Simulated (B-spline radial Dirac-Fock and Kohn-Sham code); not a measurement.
## Binding energies of Es at several levels of theory

System: the Es atom, configuration [Rn] 5f10 6d1 7s2 (not the ground configuration).

The density-functional columns are spherical, spin-unpolarised Dirac-Kohn-Sham results without Breit or QED terms: −ε is minus the orbital energy of the initial state and ΔSCF the difference of two total energies. The reference in the last column comes from ΔSCF Dirac-Fock with Breit, self-energy and vacuum polarisation, finite nucleus, configuration average. All numbers are from a radial B-spline solver, in eV; a selection of levels is shown. The Kohn-Sham columns are given as differences from the reference. For the 1s level of heavy atoms much of the gap between ΔSCF and the reference is the Breit and QED part, -956.0 eV here; for other levels the error of the functional can be larger.

| level | LDA −ε − DF | LDA ΔSCF − DF | Dirac-Fock |
| --- | --- | --- | --- |
| 1s | +90.3 | +961.4 | 138402.8 |
| 2s | -182.0 | -14.4 | 26802.8 |
| 2p1/2 | -93.0 | +130.7 | 25874.9 |
| 2p3/2 | -154.6 | +8.7 | 20393.4 |
| 3s | -122.6 | -73.9 | 6999.6 |
| 3p1/2 | -94.0 | -40.4 | 6577.6 |
| 3p3/2 | -98.1 | -54.2 | 5280.3 |
| 3d3/2 | -72.3 | -18.3 | 4630.0 |
| 3d5/2 | -76.2 | -25.3 | 4381.6 |
| 4s | -73.0 | -53.0 | 1899.7 |
| 4p1/2 | -61.0 | -40.7 | 1704.4 |
| 4p3/2 | -59.4 | -41.7 | 1350.9 |
| 4d3/2 | -43.7 | -25.7 | 1044.1 |
| 4d5/2 | -43.4 | -26.1 | 981.0 |
| 4f5/2 | -21.5 | -3.0 | 575.1 |
| 4f7/2 | -22.0 | -3.8 | 558.3 |
| 5s | -27.8 | -18.5 | 449.8 |
| 5p1/2 | -21.7 | -12.6 | 368.1 |
| 5p3/2 | -23.6 | -15.4 | 279.0 |
| 5d3/2 | -13.1 | -5.4 | 157.4 |
| 5d5/2 | -13.2 | -5.7 | 144.0 |
| 5f | -3.2 | +2.9 | 12.15 |
| 6s | -8.5 | -2.9 | 70.29 |
| 6p1/2 | -4.6 | +0.8 | 43.61 |
| 6p3/2 | -4.1 | +0.7 | 28.64 |
| 6d | -2.1 | +1.1 | 4.07 |
| 7s | -0.9 | +1.8 | 5.88 |

Values without a named source are computed, but for edge energies of neutral atoms, which are taken from tables.
